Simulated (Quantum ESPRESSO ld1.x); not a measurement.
Input file for ld1.x (Quantum ESPRESSO 7.5):

```
 &input
    zed=95.0,
    iswitch=1,
    rel=2,
    dft='PZ',
    config='[Hg] 5f1 6p2',
    rel_dist='energy',
    verbosity='high',
    lsmall=.true.,
    prefix='ld1',
    max_out_wfc=37,
    file_charge='ld1.rho',
 /
```

Command: `OMP_NUM_THREADS=1 ld1.x < ld1.in > ld1.out`

Output (excerpt):

```
     Program LD1 v.7.5 starts

     --------------------------- All-electron run ----------------------------

     dirac relativistic calculation

     atomic number is 95.00
     dft =PZ   lsd =0 sic =0 latt =0  beta=0.20 tr2=1.0E-14
     Exchange-correlation= PZ
                           (   1   1   0   0   0   0   0)
     mesh =2145 r(mesh) =  99.29777 a.u. xmin = -8.00 dx = 0.00800
     1 Ry =  13.60569312 eV, c = 137.03599908

     n l j   nl                  e(Ry)          e(Ha)          e(eV)
     Spin orbit split results
     1 0 0.5 1S 1( 2.00)   -9220.318086022   -4610.159043011-125448.8183748
     2 0 0.5 2S 1( 2.00)   -1755.386415639    -877.693207819 -23883.2488835
     2 1 0.5 2P 1( 2.00)   -1694.734903730    -847.367451865 -23058.0430250
     2 1 1.5 2P 1( 4.00)   -1364.424332296    -682.212166148 -18563.9387548
     3 0 0.5 3S 1( 2.00)    -458.856713802    -229.428356901  -6243.0636354
     3 1 0.5 3P 1( 2.00)    -431.336134496    -215.668067248  -5868.6270788
     3 1 1.5 3P 1( 4.00)    -354.578592153    -177.289296076  -4824.2875128
     4 0 0.5 4S 1( 2.00)    -130.025759721     -65.012879860  -1769.0905848
     4 1 0.5 4P 1( 2.00)    -117.533727114     -58.766863557  -1599.1278227
     4 1 1.5 4P 1( 4.00)     -97.141604057     -48.570802028  -1321.6788543
     3 2 1.5 3D 1( 4.00)    -311.617285649    -155.808642824  -4239.7691604
     3 2 2.5 3D 1( 6.00)    -296.336934455    -148.168467227  -4031.8693912
     5 0 0.5 5S 1( 2.00)     -40.500529766     -20.250264883   -551.0377793
     5 1 0.5 5P 1( 2.00)     -35.485788647     -17.742894323   -482.8087506
     5 1 1.5 5P 1( 4.00)     -30.300792859     -15.150396429   -412.2632890
     4 2 1.5 4D 1( 4.00)     -77.442888673     -38.721444337  -1053.6641778
     4 2 2.5 4D 1( 6.00)     -73.732453897     -36.866226948  -1003.1811409
     6 0 0.5 6S 1( 2.00)     -16.468713383      -8.234356692   -224.0682604
     5 2 1.5 5D 1( 4.00)     -22.880776292     -11.440388146   -311.3088206
     5 2 2.5 5D 1( 6.00)     -22.069361413     -11.034680706   -300.2689588
     4 3 2.5 4F 1( 6.00)     -47.799458293     -23.899729146   -650.3447610
     4 3 3.5 4F 1( 8.00)     -46.802860944     -23.401430472   -636.7853633
     5 3 2.5 5F 1( 1.00)     -13.681069132      -6.840534566   -186.1404282
     5 3 3.5 5F 1( 0.00)     -13.533437388      -6.766718694   -184.1317960
     6 1 0.5 6P 1( 2.00)     -14.644509906      -7.322254953   -199.2487077
     6 1 1.5 6P 1( 0.00)     -13.246217982      -6.623108991   -180.2239769
     Averaged results
     1 0     1S 1( 2.00)   -9220.318086022   -4610.159043011-125448.8183748
     2 0     2S 1( 2.00)   -1755.386415639    -877.693207819 -23883.2488835
     2 1     2P 1( 6.00)   -1474.527856108    -737.263928054 -20061.9735115
     3 0     3S 1( 2.00)    -458.856713802    -229.428356901  -6243.0636354
     3 1     3P 1( 6.00)    -380.164439601    -190.082219800  -5172.4007015
     4 0     4S 1( 2.00)    -130.025759721     -65.012879860  -1769.0905848
     4 1     4P 1( 6.00)    -103.938978409     -51.969489205  -1414.1618438
     3 2     3D 1(10.00)    -302.449074932    -151.224537466  -4115.0292989
     5 0     5S 1( 2.00)     -40.500529766     -20.250264883   -551.0377793
     5 1     5P 1( 6.00)     -32.029124788     -16.014562394   -435.7784429
     4 2     4D 1(10.00)     -75.216627808     -37.608313904  -1023.3743557
     6 0     6S 1( 2.00)     -16.468713383      -8.234356692   -224.0682604
     5 2     5D 1(10.00)     -22.393927365     -11.196963682   -304.6849035
     4 3     4F 1(14.00)     -47.229974093     -23.614987047   -642.5965337
     5 3     5F 1( 1.00)     -13.596708135      -6.798354068   -184.9926384
     6 1     6P 1( 2.00)     -13.712315290      -6.856157645   -186.5655538

     final scf error:  8.5E-15 reached in  29 iterations

     Etot =  -60938.763409 Ry,  -30469.381704 Ha, -829114.114234 eV

     Ekin =   76229.469820 Ry,   38114.734910 Ha, 1037154.773297 eV
     Encl = -157563.227119 Ry,  -78781.613560 Ha,-2143756.915656 eV
     Eh   =   21365.781124 Ry,   10682.890562 Ha,  290696.261313 eV
     Exc  =    -970.787234 Ry,    -485.393617 Ha,  -13208.233189 eV
```

Run on one thread of a shared host, so times are rough (Intel(R) Xeon(R) Processor @ 2.60GHz): 0.77 s of CPU time, 0.81 s wall, 29 iterations on 2145 mesh points.
